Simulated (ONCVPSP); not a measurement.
fermium, ONCV: configuration errors across variants

```json
{"Element": "Fm (Z = 100)", "Generator": "ONCVPSP 4.0.1", "Type": "optimised norm-conserving Vanderbilt (ONCV)", "Functional": "PBE", "Relativity": "scalar-relativistic", "Frozen core": "[Xe] 4f14 5d10", "Valence charge": "22", "Reference configuration": "5f11.5 6s2 6p6 6d0.5 7s2", "Partial waves": "6s+7s: rc 2.25 bohr, ncon 4, nbas 8, qcut 4.7 1/bohr, 2 projectors; 6p: rc 1.65 bohr, ncon 4, nbas 8, qcut 5.1 1/bohr, 2 projectors, debl 2.7 Ha; 6d: rc 3.50 bohr, ncon 4, nbas 9, qcut 4.1 1/bohr, 2 projectors, debl 1.8 Ha; 5f: rc 1.35 bohr, ncon 3, nbas 8, qcut 14.3 1/bohr, 2 projectors, debl 0.6 Ha", "Local potential": "polynomial inside 1.30 bohr (lpopt 5, dvloc0 3 Ha)", "Core correction": "polynomial model core, fcfact 0.15"}
```

All-electron excitation energies from the reference (eV): (1) 5f12 6s2 6p6 6d0 7s2 -2.733; (2) 5f12 6s2 6p6 6d0 7s1 4.002; (3) 5f12 6s2 6p6 6d0 7s1 7p1 0.659.

A true bound ghost makes a file unfit for plane-wave use even where its test errors are small: the radial tests pick states by their node count and pass the ghost by.

Errors AE − PS in meV (a dash: test not solved or not reliable):

```csv
change,(1),(2),(3),bound ghosts,GHOST(+) flags above zero
base,-34,-35,-31,none,"s, p, d"
p: rc 1.44,-35,-36,-32,none,"s, p, d"
p: rc 2.36,-27,-29,-25,none,"s, p, d"
core correction none,-32,-32,-28,none,"s, p, d"
s: qcut 3.8,-33,-33,-30,none,"s, p, d"
"local potential polynomial inside 0.95 bohr (lpopt 5, dvloc0 0 Ha)",-34,-35,-31,"s, p, d",none
f: nbas 6,-33,-34,-30,none,"s, p, d"
```

Give the same row for: s: ncon 3, nbas 7.

-33, -34, -30; bound ghosts: none; GHOST(+) flags above zero: s, p, d.

Cost: 8 timed runs behind this took 13 to 15 s of wall time each (median 14 s), on one thread (processor not recorded).
